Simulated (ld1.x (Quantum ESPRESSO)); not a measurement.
titanium (Ti): PAW pseudisation with PBE, scalar-relativistic reference atom.

Input for ld1.x (Quantum ESPRESSO) 7.5:

```
&input
   title='Ti', zed=22., rel=1, dft='PBE', iswitch=3,
   config='[Ar] 3d2 4s2 4p0',
   nld=3, rlderiv=4.65, eminld=-2.0, emaxld=5.0, deld=0.02
 /
 &inputp
   pseudotype=3, lpaw=.true., tm=.true., lloc=-1, rcloc=1.40,
   nlcc=.false.,
   which_augfun='BESSEL', rmatch_augfun=1.65,
   file_pseudopw='Ti.UPF', file_wfcaegen='ae.wfc', file_wfcncgen='nc.wfc', file_beta='beta', file_chi='chi', file_wfcusgen='us.wfc'
 /
6
4S  1  0   2.00   0.00  2.70  3.60  0.0
4S  1  0   0.00   0.05  2.70  3.60  0.0
4P  2  1   0.00   0.00  3.60  4.30  0.0
4P  2  1   0.00   3.90  3.60  4.30  0.0
3D  3  2   2.00   0.00  1.70  1.85  0.0
3D  3  2   0.00   0.50  1.70  1.85  0.0
 &test
   configts(1)='3d2 4s2 4p0'
 /
```

Command:

```bash
ld1.x < Ti.in > Ti.out
```

Output (shortened: banner, matrices, multipoles, cross overlaps and the repeated all-electron block are left out):

```
Program LD1 v.7.5
     --------------------------- All-electron run ----------------------------

     Ti
     scalar relativistic calculation

     atomic number is 22.00
     dft =PBE   lsd =0 sic =0 latt =0  beta=0.20 tr2=1.0E-14
     Exchange-correlation= PBE
                           (   1   4   3   4   0   0   0)
     mesh =1177 r(mesh) = 100.37945 a.u. xmin = -7.00 dx = 0.01250
     1 Ry =  13.60569312 eV, c = 137.03599908

     n l     nl                  e(Ry)          e(Ha)          e(eV)
     1 0     1S 1( 2.00)      -357.8563      -178.9282     -4868.8833
     2 0     2S 1( 2.00)       -39.4641       -19.7321      -536.9370
     2 1     2P 1( 6.00)       -32.6525       -16.3262      -444.2596
     3 0     3S 1( 2.00)        -4.6035        -2.3017       -62.6334
     3 1     3P 1( 6.00)        -2.8562        -1.4281       -38.8608
     3 2     3D 1( 2.00)        -0.3130        -0.1565        -4.2588
     4 0     4S 1( 2.00)        -0.3283        -0.1641        -4.4667
     4 1     4P 1( 0.00)        -0.1078        -0.0539        -1.4663

     final scf error:  4.3E-15 reached in  24 iterations

     Etot =   -1707.131133 Ry,    -853.565567 Ha,  -23226.702321 eV

     Ekin =    1721.499962 Ry,     860.749981 Ha,   23422.200193 eV
     Encl =   -4058.485530 Ry,   -2029.242765 Ha,  -55218.508665 eV
     Eh   =     713.696309 Ry,     356.848154 Ha,    9710.332963 eV
     Exc  =     -83.841874 Ry,     -41.920937 Ha,   -1140.726812 eV

     normalization and overlap integrals

     s(1S/1S) =  1.000000  <r> =   0.0696  <r2> =    0.0065  r(max) =   0.0455
     s(2S/2S) =  1.000000  <r> =   0.3249  <r2> =    0.1249  r(max) =   0.2682
     s(2P/2P) =  1.000000  <r> =   0.2899  <r2> =    0.1037  r(max) =   0.2196
     s(3S/3S) =  1.000000  <r> =   1.0069  <r2> =    1.1699  r(max) =   0.8685
     s(3P/3P) =  1.000000  <r> =   1.0860  <r2> =    1.3907  r(max) =   0.9016
     s(3D/3D) =  1.000000  <r> =   1.6171  <r2> =    3.5729  r(max) =   0.9841
     s(4S/4S) =  1.000000  <r> =   3.5139  <r2> =   14.2499  r(max) =   2.9196
     s(4P/4P) =  1.000000  <r> =   4.8655  <r2> =   27.9402  r(max) =   3.7960

     ------------------------ End of All-electron run ------------------------

     --------------------- Generating PAW atomic setup --------------------

      Generating local potential from pseudized AE potential:
      Matching radius rcloc =   1.4000

      Local pseudo, rcloc= 1.396 Estimated cut-off energy=    12.67 Ry

      Computing core charge for PAW:

       r > 1.73 : true rho core
       r < 1.73 : rho core = a sin(br)/r    a=   2.40  b=   1.56

      Integrated core pseudo-charge :   3.43
      Wfc-us  4S rcutus= 3.611  Estimated cut-off energy=     3.64 Ry
      Wfc-us  4S rcutus= 3.611  Estimated cut-off energy=     4.69 Ry
      Wfc-us  4P rcutus= 4.301  Estimated cut-off energy=     4.13 Ry
      Wfc-us  4P rcutus= 4.301  Estimated cut-off energy=     7.54 Ry
      Wfc-us  3D rcutus= 1.839  Estimated cut-off energy=    33.98 Ry
      Wfc-us  3D rcutus= 1.839  Estimated cut-off energy=    42.75 Ry

     Required augmentation: BESSEL   radius:    1.650000
     Suggested rho cutoff for augmentation:  35.88 Ry

     Estimated PAW energy =  -87.098785 Ryd

     ------------------- End of pseudopotential generation -------------------

     Computing logarithmic derivative in   4.66565
     Computing logarithmic derivative in   4.66565
     Computing the partial wave expansion
     R is outside the sphere for l=    0 j= 0.00
     R is outside the sphere for l=    0 j= 0.00
     R is outside the sphere for l=    1 j= 0.00
     R is outside the sphere for l=    1 j= 0.00
     R is outside the sphere for l=    2 j= 0.00
     R is outside the sphere for l=    2 j= 0.00

     ---------------------- Testing the pseudopotential ----------------------

     Ti
     scalar relativistic calculation

     atomic number is 22.00   valence charge is  4.00
     dft = SLA  PW   PBX  PBC   lsd =0 sic =0 latt =0  beta=0.20 tr2=1.0E-14
     mesh =1177 r(mesh) = 100.37945 xmin = -7.00 dx = 0.01250

     n l     nl             e AE (Ry)        e PS (Ry)    De AE-PS (Ry)
     3 2     3D   1( 2.00)       -0.31302       -0.31302        0.00000
     1 0     4S   1( 2.00)       -0.32830       -0.32830        0.00000
     2 1     4P   1( 0.00)       -0.10777       -0.10777        0.00000

     eps = 7.7E-15  iter =  4

     Etot =   -1707.131133 Ry,    -853.565567 Ha,  -23226.702321 eV
     Etotps =   -87.098788 Ry,     -43.549394 Ha,   -1185.039376 eV

     Ekin =      18.064856 Ry,       9.032428 Ha,     245.784894 eV
     Encl =     -27.246039 Ry,     -13.623020 Ha,    -370.701248 eV
     Ehrt =       5.924264 Ry,       2.962132 Ha,      80.603721 eV
     Ecxc =     -83.841869 Ry,     -41.920935 Ha,   -1140.726742 eV

     ---------------------- End of pseudopotential test ----------------------
```

The ghost test of this file was not conclusive. Its overlap operator is not positive definite in a basis up to 400 Ry (lowest eigenvalue s -0.18), so the file is unfit for use: the generalised eigenproblem breaks down once the basis is large enough, and its test numbers describe a broken file.

Generation and configuration tests took about 4.8 s on one core of a shared server CPU.

Transferability test of the new file with ld1.x, input:

```
&input
   title='Ti', zed=22., rel=1, dft='PBE', iswitch=2,
   config='[Ar] 3d2 4s2 4p0'
 /
 &test
   file_pseudo='Ti.UPF', nconf=8,
   configts(1)='3d2 4s2 4p0',
   configts(2)='3d2 4s1 4p0',
   configts(3)='3d2 4s0 4p0',
   configts(4)='3d1 4s0 4p0',
   configts(5)='3d2 4s1 4p1',
   configts(6)='3d3 4s1 4p0',
   configts(7)='3d1 4s2 4p0',
   configts(8)='3d2 4s1.5 4p0'
 /
```

```bash
ld1.x < Ti.test.in > Ti.test.out
```

Pseudopotential blocks of its output, shortened (energy terms left out; the distinct warnings before each block abridged to one line each):

```
     ---------------------- Testing the pseudopotential ----------------------

     n l     nl             e AE (Ry)        e PS (Ry)    De AE-PS (Ry)
     3 2     3D   1( 2.00)       -0.31302       -0.31302        0.00000
     1 0     4S   1( 2.00)       -0.32830       -0.32830        0.00000
     2 1     4P   1( 0.00)       -0.10777       -0.10777        0.00000

     eps = 7.7E-15  iter =  4

     Etot =   -1707.131133 Ry,    -853.565567 Ha,  -23226.702321 eV
     Etotps =   -87.098788 Ry,     -43.549394 Ha,   -1185.039376 eV

     ---------------------- End of pseudopotential test ----------------------

          ---------------------- Testing the pseudopotential ----------------------

     n l     nl             e AE (Ry)        e PS (Ry)    De AE-PS (Ry)
     3 2     3D   1( 2.00)       -0.83550       -0.83879        0.00328
     1 0     4S   1( 1.00)       -0.76075       -0.75628       -0.00447
     2 1     4P   1( 0.00)       -0.48549       -0.48295       -0.00254

     eps = 6.6E-15  iter = 15

     Etot =   -1706.591160 Ry,    -853.295580 Ha,  -23219.355615 eV
     Etotps =   -86.560103 Ry,     -43.280051 Ha,   -1177.710198 eV
     dEtot_ae =       0.539973 Ry
     dEtot_ps =       0.538685 Ry,   Delta E=       0.001288 Ry

     ---------------------- End of pseudopotential test ----------------------

          Warning: n=3, l=2 expected 0 nodes, found 1
     ---------------------- Testing the pseudopotential ----------------------

     n l     nl             e AE (Ry)        e PS (Ry)    De AE-PS (Ry)
     3 2     3D   1( 2.00)       -1.44648       -1.44996        0.00348
     1 0     4S   1( 0.00)       -1.24186       -1.19845       -0.04341  !
     2 1     4P   1( 0.00)       -0.91224       -0.87815       -0.03409  !

     eps = 3.7E-16  iter = 48

     Etot =   -1705.593615 Ry,    -852.796807 Ha,  -23205.783316 eV
     Etotps =   -85.581273 Ry,     -42.790636 Ha,   -1164.392532 eV
     dEtot_ae =       1.537519 Ry
     dEtot_ps =       1.517515 Ry,   Delta E=       0.020004 Ry

     ---------------------- End of pseudopotential test ----------------------

          Warning: convergence not achieved
     Warning: n=2, l=1 expected 0 nodes, found 1
     ---------------------- Testing the pseudopotential ----------------------

     n l     nl             e AE (Ry)        e PS (Ry)    De AE-PS (Ry)
     3 2     3D   1( 1.00)       -2.54976       -2.67813        0.12837  !
     1 0     4S   1( 0.00)       -1.94362       -1.94389        0.00027
     2 1     4P   1( 0.00)       -1.53584       -1.64608        0.11024  !

     eps = 2.8E-03  iter =201

     Etot =   -1703.612957 Ry,    -851.806479 Ha,  -23178.835094 eV
     Etotps =   -83.599284 Ry,     -41.799642 Ha,   -1137.426206 eV
     dEtot_ae =       3.518176 Ry
     dEtot_ps =       3.499503 Ry,   Delta E=       0.018673 Ry

     ---------------------- End of pseudopotential test ----------------------

          ---------------------- Testing the pseudopotential ----------------------

     n l     nl             e AE (Ry)        e PS (Ry)    De AE-PS (Ry)
     3 2     3D   1( 2.00)       -0.40319       -0.40406        0.00087
     1 0     4S   1( 1.00)       -0.38394       -0.38290       -0.00104
     2 1     4P   1( 1.00)       -0.15248       -0.15211       -0.00037

     eps = 8.3E-15  iter = 18

     Etot =   -1706.905068 Ry,    -853.452534 Ha,  -23223.626540 eV
     Etotps =   -86.872923 Ry,     -43.436461 Ha,   -1181.966325 eV
     dEtot_ae =       0.226066 Ry
     dEtot_ps =       0.225865 Ry,   Delta E=       0.000201 Ry

     ---------------------- End of pseudopotential test ----------------------

          ---------------------- Testing the pseudopotential ----------------------

     n l     nl             e AE (Ry)        e PS (Ry)    De AE-PS (Ry)
     3 2     3D   1( 3.00)       -0.14076       -0.13717       -0.00358
     1 0     4S   1( 1.00)       -0.27407       -0.27398       -0.00009
     2 1     4P   1( 0.00)       -0.08211       -0.08289        0.00078

     eps = 1.2E-15  iter = 19

     Etot =   -1707.049855 Ry,    -853.524927 Ha,  -23225.596471 eV
     Etotps =   -87.014269 Ry,     -43.507134 Ha,   -1183.889438 eV
     dEtot_ae =       0.081279 Ry
     dEtot_ps =       0.084519 Ry,   Delta E=      -0.003240 Ry

     ---------------------- End of pseudopotential test ----------------------
```

The test run then stopped with an error in new_paw_hamiltonian: “negative rho”.
